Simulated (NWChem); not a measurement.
```csv
,SMILES,formula,geometry optimised at
A,[NH2][Mg][F],MgNH2F,B3LYP/6-31G* (spherical d)
B,[OH2]->[Ag][SH],AgH3SO,PBE-D3(BJ)/def2-SVP
C,[BeH][O][SiH3],BeSiH4O,B3LYP/6-31G* (spherical d)
D,O[Si](Cl)(Cl)F,SiHOCl2F,PBE-D3(BJ)/def2-SVP
```

Problem. Rank by dipole moment, lowest first, as NWChem gives it at TPSSh/def2-SVP; def2 core potentials past Kr. Flexible species stand in one conformer each, which need not be the lowest.

Solution. C (0.61 D), D (1.88 D), A (2.27 D), B (7.29 D)
